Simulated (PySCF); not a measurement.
# How methods differ on the ionisation energy of At

At [Xe] 4f14 5d10 6s2 6p5 (2P) → At⁺ [Xe] 4f14 5d10 6s2 6p4 (3P), as a difference of total energies. All numbers are calculated (PySCF 2.14, scalar relativity through the core potential, in def2-TZVP with the def2 core potential (60 electrons) (6s5p3d2f, 50 functions)). Correlated levels: valence: 5s2 5p6 5d10 frozen. The calculations carry no spin-orbit coupling.

```csv
method,ionisation energy (eV)
UHF,8.977
M06-L,9.801
r2SCAN,9.923
MP2 (valence),9.652
SCS-MP2 (valence),9.656
CCSD (valence),9.686
CCSD(T) (valence),9.717
```

Task: How much does correlation contribute at CCSD(T) (valence)?

Result: 9.717 − (8.977) = 0.740 eV, measured against UHF.

Spin-orbit coupling is strong in these open shells (close to jj coupling). The scalar numbers leave it out and a first-order estimate fails, so it can dominate the gap to the real levels.

Errors of the correlated levels include the incompleteness of this basis and the frozen core.

For comparison: 9.318 eV (measured; NIST Atomic Spectra Database, ionization energies).
